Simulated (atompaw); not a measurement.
Pseudopotential generation for Ta (Z = 73): PAW (atompaw), LDA (PW92), scalar-relativistic.

atompaw 4.2.0.5 was run on this input:

```
Ta 73
LDA-PW scalarrelativistic loggrid 2001 logderivrange -2 5 176
6 6 5 4 0 0
6 1 0
5 2 3
0 0 0
c
c
c
c
c
v
c
c
c
c
v
c
c
v
c
2
3.00 2.15 2.40 2.90
y
4.45
n
y
0.45
n
y
1.05
n
custom polynom2 7 10 vanderbiltortho sinc
3 0 ultrasoft
3.00
3.00
3.00
3.00
3.00
3.00
PWSCFOUT
UPFDX 0.0125d0 UPFXMIN -7.d0 UPFZMESH 73.d0
END
```

Command:

```bash
atompaw < Ta.input > Ta.log
```

The program printed (summary file):

```
Completed calculations for Ta (AE)

 Exchange-correlation type: LDA, Perdew-Wang correlation

 Radial integration grid is logarithmic
 r0 =   9.3554737E-05 h =   6.8294958E-03   n =      2001 rmax =   8.0000000E+01

 Scalar relativistic calculation

 AEatom converged in  46 iterations
   nz     =  73.00
   delta  =       7.280507920951E-15

 All Electron Orbital energies:
  n  l      occupancy      energy
  1  0      2.0000000E+00 -4.9475408E+03
  2  0      2.0000000E+00 -8.5012421E+02
  3  0      2.0000000E+00 -1.9470968E+02
  4  0      2.0000000E+00 -3.9648154E+01
  5  0      2.0000000E+00 -5.3796497E+00
  6  0      2.0000000E+00 -4.1253249E-01
  2  1      6.0000000E+00 -7.4526530E+02
  3  1      6.0000000E+00 -1.6352737E+02
  4  1      6.0000000E+00 -2.9414766E+01
  5  1      6.0000000E+00 -2.9077810E+00
  6  1      0.0000000E+00 -1.0859875E-01
  3  2      1.0000000E+01 -1.2708373E+02
  4  2      1.0000000E+01 -1.6316748E+01
  5  2      3.0000000E+00 -2.7801589E-01
  4  3      1.4000000E+01 -1.8322573E+00

 Total energy
   Total                    :   -31190.68879261693655

 ---
 Completed calculations for Ta (SC)

 Exchange-correlation type: LDA, Perdew-Wang correlation

 Radial integration grid is logarithmic
 r0 =   9.3554737E-05 h =   6.8294958E-03   n =      2001 rmax =   8.0000000E+01

 Scalar relativistic calculation

 SCatom converged in   5 iterations
   nz     =  73.00
   delta  =       5.253505640877E-17

 Valence Electron Orbital energies:
  n  l      occupancy      energy
   6  0      2.0000000E+00 -4.1253249E-01
   6  1      0.0000000E+00 -1.0859875E-01
   5  2      3.0000000E+00 -2.7801589E-01

 Total energy
   Total                    :   -31190.68879262647533
   Valence                  :     -617.01216859900489

 PAW parameters:
       lmax =            2
         rc =    3.0157205243774672
        irc =         1521
   rc_shape =    2.1579984657412172
    rc_vloc =    2.4071839451267358
    rc_core =    2.9144765273332829
   Vloc: Non norm-conserving form with l= 3;e=   0.0000E+00
   Projector type: improved polynomial pseudization + Vanderbilt ortho.
   Sinc^2 compensation charge shape zeroed at   2.1580E+00

 Number of basis functions     6
 No.   n  nodes  l      Energy         Cp coeff         Occ
  1    6    5    0   -0.4125325E+00  0.1200035E+01  0.2000000E+01
  2  999    6    0    0.4450000E+01  0.5357283E+00  0.0000000E+00
  3    6    4    1   -0.1085988E+00  0.7652984E+03  0.0000000E+00
  4  999    5    1    0.4500000E+00  0.8181659E+02  0.0000000E+00
  5    5    2    2   -0.2780159E+00  0.8462593E+01  0.3000000E+01
  6  999    3    2    0.1050000E+01 -0.4022773E+01  0.0000000E+00

 Eigenvalues of overlap operator (in the basis of projectors):
    1        8.96889962E-01
    2        1.20909781E+00
    3        2.56978870E+00
    4        1.94582660E+01
    5        3.31980855E+03
    6        3.34465628E+03

 Orbital leakage outside PAW augmentation regions
   orb  is_core?  %out_of_sphere
   1 0    T           0.00
   2 0    T           0.00
   3 0    T           0.00
   4 0    T           0.00
   5 0    T           0.03
   6 0    F          53.80
   2 1    T           0.00
   3 1    T          -0.00
   4 1    T           0.00
   5 1    T           0.34
   6 1    F          85.20
   3 2    T           0.00
   4 2    T           0.00
   5 2    F          19.54
   4 3    T           0.02

 Summary of PAW energies
   Total valence energy     :   -617.01219103300014
   Smooth energy            :      6.42660113599452
   One center               :   -623.43879216899461
   Smooth kinetic           :      2.28912926521635
   Vloc energy              :     -0.16695756941171
   Smooth exch-corr         :     -1.86610205695867
   One-center xc            :   -609.89963635032882
```

The run took about 18 s on one core of a shared server CPU.
